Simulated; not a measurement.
Isomers of CH10Si3. All species are isolated molecules in the gas phase. Strings in code marks are SMILES.

Quantity: electronic energy of isomers of CH10Si3 relative to `C[SiH2][SiH2][SiH3]`, in kJ/mol.

A: `[SiH3]C[SiH2][SiH3]`
B: `C[SiH]([SiH3])[SiH3]`
C: `[SiH3]C([SiH3])[SiH3]`

Question: Rank these by electronic energy of isomers of CH10Si3 relative to `C[SiH2][SiH2][SiH3]` (lowest first), as CAM-B3LYP/cc-pVTZ // B3LYP-D3(BJ)/def2-TZVP gives it.

Answer: B (3.03 kJ/mol), C (7.33 kJ/mol), A (9.45 kJ/mol)
